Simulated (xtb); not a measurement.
xtb input (GFN1-xTB):

```bash
xtb mol.xyz --gfn 1 --sp --chrg 0 --uhf 0
```
mol.xyz:
```
6

N      0.12844904     1.02940642    -0.63494246
H     -0.20449131     0.91429197    -1.58578061
H     -0.39642999     1.78628645    -0.21088064
H      1.10152442     1.31131656    -0.67789342
F     -0.15013623    -1.20321022     0.74214542
H     -0.04852034    -0.38884796     0.23984315
```

Output:

```
           -------------------------------------------------
          |                Calculation Setup                |
           -------------------------------------------------

molecular fragmentation (1/2 indicates fragments):
111122
# atoms in fragment 1/2:     4     2
 fragment masses (1/2) :       17.03       20.01
CMA distance (Bohr)    :   5.015
constraining FC (au)   :  0.0500

           -------------------------------------------------
          |                 G F N 1 - x T B                 |
           -------------------------------------------------

        Reference                      10.1021/acs.jctc.7b00118
      * Hamiltonian:
        H0-scaling (s, p, d)           1.850000    2.250000    2.000000
        zeta-weighting                 0.000000
      * Dispersion:
        s8                             2.400000
        a1                             0.630000
        a2                             5.000000
        s9                             0.000000
      * Repulsion:
        kExp                           1.500000
        rExp                           1.000000
      * Coulomb:
        alpha                          2.000000
        third order                    atomic
        anisotropic                    false
      * Halogen bond correction:
        rad-scale                      1.300000
        damping                        0.440000

          ...................................................
          :                      SETUP                      :
          :.................................................:
          :  # basis functions                  16          :
          :  # atomic orbitals                  16          :
          :  # shells                           12          :
          :  # electrons                        16          :
          :  # halogen bonds                     0          :
          :  max. iterations                   250          :
          :  Hamiltonian                  GFN1-xTB          :
          :  restarted?                      false          :
          :  GBSA solvation                  false          :
          :  PC potential                    false          :
          :  electronic temp.          300.0000000     K    :
          :  accuracy                    1.0000000          :
          :  -> integral cutoff          0.2500000E+02      :
          :  -> integral neglect         0.1000000E-07      :
          :  -> SCF convergence          0.1000000E-05 Eh   :
          :  -> wf. convergence          0.2000000E-04 e    :
          :  Broyden damping             0.4000000          :
          :  net charge                          0          :
          :  unpaired electrons                  0          :
          ...................................................

 iter      E             dE          RMSdq      gap      omega  full diag
   1    -10.5692120 -0.105692E+02  0.480E+00    7.27       0.0  T
   2    -10.5785726 -0.936061E-02  0.285E+00    7.70       1.0  T
   3    -10.5794798 -0.907136E-03  0.569E-01    7.89       1.0  T
   4    -10.5796936 -0.213792E-03  0.180E-02    7.81       2.3  T
   5    -10.5796945 -0.889189E-06  0.557E-03    7.82       7.3  T
   6    -10.5796945 -0.617699E-07  0.438E-04    7.82      93.2  T
   7    -10.5796945 -0.711886E-09  0.330E-05    7.82    1235.8  T
   8    -10.5796945 -0.500933E-11  0.157E-06    7.82   26032.8  T

   *** convergence criteria satisfied after 8 iterations ***

         #    Occupation            Energy/Eh            Energy/eV
      -------------------------------------------------------------
         1        2.0000           -0.7867833             -21.4095
         2        2.0000           -0.7728098             -21.0292
         3        2.0000           -0.5778053             -15.7229
         4        2.0000           -0.5778053             -15.7229
         5        2.0000           -0.5368405             -14.6082
         6        2.0000           -0.4770390             -12.9809
         7        2.0000           -0.4770390             -12.9809
         8        2.0000           -0.4601641             -12.5217 (HOMO)
         9                         -0.1728432              -4.7033 (LUMO)
        10                         -0.0829204              -2.2564
        11                         -0.0829204              -2.2564
        12                         -0.0696193              -1.8944
        13                          0.2310020               6.2859
       ...                                ...                  ...
        16                          0.6528857              17.7659
      -------------------------------------------------------------
                  HL-Gap            0.2873209 Eh            7.8184 eV
             Fermi-level           -0.3165036 Eh           -8.6125 eV

 SCC (total)                   0 d,  0 h,  0 min,  0.004 sec
 SCC setup                      ...        0 min,  0.000 sec (  3.352%)
 Dispersion                     ...        0 min,  0.000 sec (  2.469%)
 classical contributions        ...        0 min,  0.000 sec (  0.751%)
 integral evaluation            ...        0 min,  0.001 sec ( 20.062%)
 iterations                     ...        0 min,  0.001 sec ( 37.022%)
 molecular gradient             ...        0 min,  0.001 sec ( 30.344%)
 printout                       ...        0 min,  0.000 sec (  5.598%)

         :::::::::::::::::::::::::::::::::::::::::::::::::::::
         ::                     SUMMARY                     ::
         :::::::::::::::::::::::::::::::::::::::::::::::::::::
         :: total energy             -10.513141706466 Eh    ::
         :: gradient norm              0.014788859282 Eh/a0 ::
         :: HOMO-LUMO gap              7.818399348573 eV    ::
         ::.................................................::
         :: SCC energy               -10.579694529192 Eh    ::
         :: -> electrostatic           0.051006440656 Eh    ::
         :: repulsion energy           0.067235464651 Eh    ::
         :: dispersion energy         -0.000682641925 Eh    ::
         :: halogen bond corr.         0.000000000000 Eh    ::
         :: add. restraining           0.000000000000 Eh    ::
         :: total charge              -0.000000000000 e     ::
         :::::::::::::::::::::::::::::::::::::::::::::::::::::

           -------------------------------------------------
          |                Property Printout                |
           -------------------------------------------------

    * Orbital Energies and Occupations

         #    Occupation            Energy/Eh            Energy/eV
      -------------------------------------------------------------
         1        2.0000           -0.7867833             -21.4095
         2        2.0000           -0.7728098             -21.0292
         3        2.0000           -0.5778053             -15.7229
         4        2.0000           -0.5778053             -15.7229
         5        2.0000           -0.5368405             -14.6082
         6        2.0000           -0.4770390             -12.9809
         7        2.0000           -0.4770390             -12.9809
         8        2.0000           -0.4601641             -12.5217 (HOMO)
         9                         -0.1728432              -4.7033 (LUMO)
        10                         -0.0829204              -2.2564
        11                         -0.0829204              -2.2564
        12                         -0.0696193              -1.8944
        13                          0.2310020               6.2859
        14                          0.2310020               6.2859
        15                          0.2680230               7.2933
        16                          0.6528857              17.7659
Note: The following floating-point exceptions are signalling: IEEE_DENORMAL
normal termination of xtb
      -------------------------------------------------------------
                  HL-Gap            0.2873209 Eh            7.8184 eV
             Fermi-level           -0.3165036 Eh           -8.6125 eV

  Mulliken/CM5 charges         n(s)   n(p)   n(d)
     1N    -0.52075 -1.10303   1.456  4.065  0.000
     2H     0.21278  0.39481   0.787  0.000  0.000
     3H     0.21278  0.39481   0.787  0.000  0.000
     4H     0.21278  0.39481   0.787  0.000  0.000
     5F    -0.47056 -0.53144   1.840  5.630  0.000
     6H     0.35296  0.45003   0.647  0.000  0.000

Wiberg/Mayer (AO) data.
largest (>0.10) Wiberg bond orders for each atom

 ---------------------------------------------------------------------------
     #   Z sym  total        # sym  WBO       # sym  WBO       # sym  WBO
 ---------------------------------------------------------------------------
     1   7 N    3.085 --     4 H    0.954     3 H    0.954     2 H    0.954
                             6 H    0.168
     2   1 H    0.957 --     1 N    0.954
     3   1 H    0.957 --     1 N    0.954
     4   1 H    0.957 --     1 N    0.954
     5   9 F    0.783 --     6 H    0.730
     6   1 H    0.896 --     5 F    0.730     1 N    0.168
 ---------------------------------------------------------------------------

Topologies differ in total number of bonds
Writing topology from bond orders to xtbtopo.mol

 dipole moment from electron density (au)
     X       Y       Z
   0.2376   1.9042  -1.1745  total (Debye):    5.719

           -------------------------------------------------
          | TOTAL ENERGY              -10.513141706466 Eh   |
          | GRADIENT NORM               0.014788859282 Eh/α |
          | HOMO-LUMO GAP               7.818399348573 eV   |
           -------------------------------------------------

------------------------------------------------------------------------
------------------------------------------------------------------------
 total:
 SCF:
```
